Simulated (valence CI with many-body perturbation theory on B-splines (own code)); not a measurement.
**Ds LXXIX: electric-dipole lines**

Level of theory: valence CI with perturbative core correlation (CI+MBPT): four valence electrons over a frozen Dirac-Fock core [Ar] 3d10, a basis of 11 s, 11 p, 10 d, 8 f, 5 g, 2 h functions for each j, with the one-electron correlation potential Σ1 (screened to all orders), the two-electron term Σ2, the three-electron term Σ3, Breit, model QED; selected single and double excitations, second order for the rest, scaled by the run's own slope (own B-spline code, finite nucleus).

No measured spectrum was set against this ion. As an estimate, large intervals hold to a few tenths of a per cent, small ones and those within an open d or f shell to about a per cent. Among the levels kept, up to 590 cm⁻¹ of a level comes from second order outside the variational space, and about a tenth of that is noise between levels of different J, which matters for small intervals.

Lines 1 to 50 of 573 in falling wavelength, among levels below 2878.2 eV, chosen from the strongest by gf and those to the six lowest levels. Wavelengths and rates use the calculated energies. Electric multipoles are in the length gauge with retardation, E1 and E2 with the static RPA response of the core. Weak lines are less certain than strong ones. Lines between different terms over intervals too small for the method are left out, as are lines whose strength nearly cancels. Where a level lies close to another of its J and parity, the split of strength between their lines is uncertain. The highest levels of a list are the least certain.

Levels are named by their leading jj configuration (3d3/2^4 stands for four electrons in 3d with j = 3/2), which in mixed levels can hold well under half, so a name can repeat and another be missing. Letters in brackets count levels of one name in rising energy.

```
λ vac (Å)                           Upper                           Lower   A (s⁻¹)  S (a.u.) with core polarisation  S without
    73.34          (4s 4p1/2 4d3/2^2) J=3              (4s^2 4d3/2^2) J=2  2.99e+10                         4.07e-02   4.28e-02
    68.95          (4s 4p1/2^2 4d3/2) J=2          (4s^2 4p1/2 4d3/2) J=1  3.22e+10                         2.61e-02   2.73e-02
    68.72      (4s 4p1/2 4p3/2 4d3/2) J=4          (4s^2 4p3/2 4d3/2) J=3  3.63e+10                         5.24e-02   5.50e-02
    68.25      (4s 4p1/2 4d3/2 4d5/2) J=5          (4s^2 4d3/2 4d5/2) J=4  3.98e+10                         6.88e-02   7.22e-02
    66.81      (4s 4p1/2 4p3/2 4f5/2) J=5          (4s^2 4p3/2 4f5/2) J=4  4.36e+10                         7.07e-02   7.42e-02
    65.51       (4p1/2^2 4d3/2 4d5/2) J=4  (4s 4p1/2 4d3/2 4d5/2) J=3 [c]  2.26e+10                         2.82e-02   2.96e-02
    64.36          (4s 4p1/2 4d5/2^2) J=5              (4s^2 4d5/2^2) J=4  5.20e+10                         7.52e-02   7.90e-02
    63.99      (4s 4p1/2 4p3/2 4f7/2) J=6          (4s^2 4p3/2 4f7/2) J=5  6.09e+10                         1.02e-01   1.07e-01
    63.67  (4s 4p1/2 4d3/2 4d5/2) J=3 [b]          (4s^2 4d3/2 4d5/2) J=3  3.46e+10                         3.09e-02   3.24e-02
    63.61      (4s 4p1/2 4p3/2 4d5/2) J=5          (4s^2 4p3/2 4d5/2) J=4  4.85e+10                         6.78e-02   7.12e-02
    63.23  (4s 4p1/2 4p3/2 4f7/2) J=5 [b]          (4s^2 4p3/2 4f7/2) J=4  5.26e+10                         7.22e-02   7.57e-02
    63.00      (4s 4p1/2 4d5/2^2) J=3 [a]              (4s^2 4d5/2^2) J=2  5.11e+10                         4.41e-02   4.63e-02
    62.77  (4s 4p1/2 4p3/2 4f7/2) J=4 [b]          (4s^2 4p3/2 4f7/2) J=3  4.16e+10                         4.57e-02   4.79e-02
    62.65          (4s 4p1/2^2 4p3/2) J=2          (4s^2 4p1/2 4p3/2) J=2  4.30e+10                         2.61e-02   2.74e-02
    62.48          (4s 4p1/2 4p3/2^2) J=3              (4s^2 4p3/2^2) J=2  4.91e+10                         4.14e-02   4.35e-02
    62.46  (4s 4p1/2 4p3/2 4d5/2) J=4 [c]          (4s^2 4p3/2 4d5/2) J=3  3.70e+10                         4.00e-02   4.20e-02
    62.36          (4s 4p1/2^2 4f5/2) J=3          (4s^2 4p1/2 4f5/2) J=2  6.25e+10                         5.24e-02   5.49e-02
    62.12       (4p1/2^2 4p3/2 4d5/2) J=4  (4s 4p1/2 4p3/2 4d5/2) J=3 [c]  3.54e+10                         3.77e-02   3.96e-02
    62.01          (4s 4p1/2^2 4d5/2) J=3          (4s^2 4p1/2 4d5/2) J=3  4.30e+10                         3.54e-02   3.72e-02
    61.74       (4p1/2^2 4p3/2 4d5/2) J=3  (4s 4p1/2 4p3/2 4d5/2) J=2 [d]  3.87e+10                         3.15e-02   3.31e-02
    61.59  (4s 4p1/2 4p3/2 4f5/2) J=3 [c]          (4s^2 4p3/2 4f5/2) J=3  3.90e+10                         3.14e-02   3.30e-02
    61.46  (4s 4p1/2 4p3/2 4f5/2) J=4 [c]          (4s^2 4p3/2 4f5/2) J=4  5.64e+10                         5.81e-02   6.10e-02
    61.34  (4s 4p1/2 4p3/2 4d5/2) J=3 [b]          (4s^2 4p3/2 4d5/2) J=2  3.97e+10                         3.16e-02   3.32e-02
    61.34  (4s 4p1/2 4p3/2 4f7/2) J=3 [b]          (4s^2 4p3/2 4f7/2) J=3  4.21e+10                         3.36e-02   3.53e-02
    61.25          (4s 4p1/2^2 4d5/2) J=3          (4s^2 4p1/2 4d5/2) J=2  5.86e+10                         4.65e-02   4.88e-02
    61.10  (4s 4p1/2 4p3/2 4f5/2) J=3 [d]          (4s^2 4p3/2 4f5/2) J=2  3.87e+10                         3.05e-02   3.20e-02
    61.04      (4s 4p1/2 4d3/2^2) J=2 [b]              (4s^2 4d3/2^2) J=2  4.53e+10                         2.54e-02   2.67e-02
    60.97          (4s 4p1/2^2 4f7/2) J=4          (4s^2 4p1/2 4f7/2) J=4  4.86e+10                         4.89e-02   5.13e-02
    60.97  (4s 4p1/2 4p3/2 4d3/2) J=3 [c]          (4s^2 4p3/2 4d3/2) J=3  6.40e+10                         5.01e-02   5.26e-02
    60.87       (4p1/2^2 4p3/2 4d5/2) J=3  (4s 4p1/2 4p3/2 4d5/2) J=3 [d]  4.58e+10                         3.57e-02   3.75e-02
    60.73          (4s 4p1/2^2 4f7/2) J=4          (4s^2 4p1/2 4f7/2) J=3  8.53e+10                         8.49e-02   8.88e-02
    60.58          (4s 4p1/2^2 4p3/2) J=2          (4s^2 4p1/2 4p3/2) J=1  4.77e+10                         2.61e-02   2.75e-02
    59.99       (4p1/2^2 4p3/2 4d3/2) J=2  (4s 4p1/2 4p3/2 4d3/2) J=2 [b]  5.04e+10                         2.69e-02   2.82e-02
    59.99       (4p1/2^2 4p3/2 4d5/2) J=4  (4s 4p1/2 4p3/2 4d5/2) J=4 [b]  3.06e+10                         2.93e-02   3.08e-02
    59.92          (4s 4p1/2^2 4d3/2) J=1          (4s^2 4p1/2 4d3/2) J=2  9.52e+10                         3.03e-02   3.18e-02
    59.91  (4s 4p1/2 4p3/2 4d5/2) J=2 [c]          (4s^2 4p3/2 4d5/2) J=1  6.02e+10                         3.20e-02   3.35e-02
    59.84       (4p1/2^2 4p3/2 4d3/2) J=1  (4s 4p1/2 4p3/2 4d3/2) J=1 [c]  7.39e+10                         2.34e-02   2.46e-02
    59.74       (4p1/2^2 4d3/2 4d5/2) J=4  (4s 4p1/2 4p3/2 4f5/2) J=4 [a]  2.91e+10                         2.75e-02   2.89e-02
    59.73          (4s 4p1/2^2 4f5/2) J=2          (4s^2 4p1/2 4f5/2) J=3  9.80e+10                         5.16e-02   5.40e-02
    59.51       (4p1/2^2 4p3/2 4d3/2) J=3  (4s 4p1/2 4p3/2 4d3/2) J=3 [c]  7.84e+10                         5.71e-02   5.99e-02
    59.49      (4s 4p1/2 4d5/2^2) J=4 [b]              (4s^2 4d5/2^2) J=4  5.54e+10                         5.18e-02   5.44e-02
    59.44  (4s 4p1/2 4p3/2 4d5/2) J=2 [b]          (4s^2 4p3/2 4d5/2) J=2  5.18e+10                         2.68e-02   2.82e-02
    59.37       (4p1/2^2 4d3/2 4d5/2) J=2  (4s 4p1/2 4p3/2 4f5/2) J=3 [b]  4.68e+10                         2.42e-02   2.53e-02
    58.93          (4s 4p1/2^2 4f7/2) J=3          (4s^2 4p1/2 4f7/2) J=4  9.77e+10                         6.91e-02   7.24e-02
    58.86          (4s 4p1/2^2 4f5/2) J=3          (4s^2 4p1/2 4f5/2) J=3  5.84e+10                         4.12e-02   4.32e-02
    58.71       (4p1/2^2 4d3/2 4d5/2) J=2  (4s 4p1/2 4d3/2 4d5/2) J=2 [b]  4.99e+10                         2.49e-02   2.61e-02
    58.69       (4p1/2^2 4d3/2 4d5/2) J=3  (4s 4p1/2 4d3/2 4d5/2) J=3 [b]  6.76e+10                         4.72e-02   4.96e-02
    58.64      (4s 4p1/2 4d5/2^2) J=3 [b]              (4s^2 4d5/2^2) J=4  7.23e+10                         5.04e-02   5.28e-02
    58.47  (4s 4p1/2 4p3/2 4f7/2) J=3 [d]          (4s^2 4p3/2 4f7/2) J=2  8.33e+10                         5.75e-02   6.02e-02
    58.22       (4p1/2^2 4p3/2 4d5/2) J=1  (4s 4p1/2 4p3/2 4d5/2) J=2 [c]  1.09e+11                         3.17e-02   3.33e-02
```

The run behind this took 2.2 min of wall time on one thread of Arm Neoverse V2. The host was shared, so the time is rough.
